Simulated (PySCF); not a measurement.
Cards and structures have been mixed up. Pair them.

Structures:
1. `CO[Si@@H](O)/C=C\[SiH2]SC`
2. `CS[Si@](C)([SiH3])C#N`
3. `CC#C[SiH]1CC1`
4. `CC(C)[Si@@]1(C)NCC[C@H]1F`

Card P (geometry GFN2-xTB):
* Rotational constants A, B, C: 9.107, 1.193, 1.162 GHz
* Static isotropic polarisability (CAM-B3LYP/def2-SVPD): 87.3 au
* Strongest line among the 8 lowest singlet transitions (TDDFT CAM-B3LYP/def2-SVPD): S6 at 6.70 eV (185 nm, f = 0.224)
* Isotropic shieldings of nuclei other than C and H, by class (GIAO PBE0/pcSseg-1): 500 (1 Si) ppm
* HOMO energy (CAM-B3LYP/def2-SVPD): -7.75 eV
* Dipole moment (CAM-B3LYP/def2-SVPD): 1.46 D

Card Q (geometry GFN2-xTB):
- Rotational constants A, B, C: 1.339, 1.132, 1.000 GHz
- Static isotropic polarisability (CAM-B3LYP/def2-SVPD): 115.5 au
- Strongest line among the 8 lowest singlet transitions (TDDFT CAM-B3LYP/def2-SVPD): S6 at 6.82 eV (182 nm, f = 0.095)
- Dipole moment (CAM-B3LYP/def2-SVPD): 3.20 D
- HOMO energy (CAM-B3LYP/def2-SVPD): -8.40 eV
- Lowest singlet excitation (TDDFT CAM-B3LYP/def2-SVPD): 5.06 eV (245 nm, f = 0.014)
- 13C chemical shifts (computed TMS as zero) by class (GIAO PBE0/pcSseg-1): 125.4 (1 C), 14.8 (1 C), 0.3 (1 C) ppm

Card R (geometry GFN2-xTB):
- Rotational constants A, B, C: 3.277, 0.371, 0.344 GHz
- HOMO energy (PBE0/pcSseg-1): -6.27 eV
- Point group: C1
- 13C chemical shifts (computed TMS as zero) by class (GIAO PBE0/pcSseg-1): 156.3 (1 C), 152.8 (1 C), 51.1 (1 C), 14.2 (1 C) ppm

Card S (geometry PBE0-D3(BJ)/def2-SVP):
- Rotational constants A, B, C: 1.540, 0.884, 0.775 GHz
- 13C chemical shifts (computed TMS as zero) by class (GIAO PBE0/pcSseg-1): 88.5 (1 C), 45.8 (1 C), 37.7 (1 C), 18.7 (1 C), 17.9 (1 C), 14.9 (1 C), -6.6 (1 C) ppm
- Dipole moment (PBE0/pcSseg-1): 1.58 D
- Isotropic shieldings of nuclei other than C and H, by class (GIAO PBE0/pcSseg-1): 232 (1 N), 430 (1 F), 334 (1 Si) ppm
- HOMO energy (PBE0/pcSseg-1): -6.38 eV

Each SMILES stands for a single optimised conformer of the isolated species, non-relativistic unless stated; the electronic structure was computed with PySCF and density fitting. NMR classes are plain means over equivalent atoms (diastereotopic ones count apart unless rotation or inversion swaps them), as if these changed places fast.

Question: Which card belongs to which structure?

Answer: P = 3, Q = 2, R = 1, S = 4. What ties each card to its structure:
- 1 (card R), C4H12O2SSi2, monoisotopic mass 180.0 u, 9 heavy atoms: 4 C in 4 classes; the least shielded carbon (156.3 ppm) is an alkene CH carbon; an asymmetric top with C = 0.344 GHz, the lowest such constant on the cards.
- 2 (card Q), C3H9NSSi2, monoisotopic mass 147.0 u, 7 heavy atoms: 3 C in 3 classes; the least shielded carbon (125.4 ppm) is a cyano carbon; an asymmetric top with C = 1.000 GHz; polarisability 115.5 au for 78 electrons; dipole 3.20 D.
- 3 (card P), C5H8Si, monoisotopic mass 96.0 u, 6 heavy atoms: an asymmetric top with C = 1.162 GHz, the highest such constant on the cards; polarisability 87.3 au for 52 electrons; dipole 1.46 D.
- 4 (card S), C7H16FNSi, monoisotopic mass 161.1 u, 10 heavy atoms: 7 C in 7 classes; the least shielded carbon (88.5 ppm) is an sp3 C–F carbon; an asymmetric top with C = 0.775 GHz; dipole 1.58 D.

Wall times: PBE0/pcSseg-1 NMR shielding (4 runs, 14 to 26 atoms), 17 s to 2.2 min each; TDDFT CAM-B3LYP/def2-SVPD (2 runs, 14 to 16 atoms), 61 s to 1.7 min each; PBE0-D3(BJ)/def2-SVP geometry optimisation (26 atoms), 7.2 min. They ran on one thread of various Arm Neoverse processors. This isn't a like-for-like benchmark. The hosts were shared with other jobs, which can slow a run.
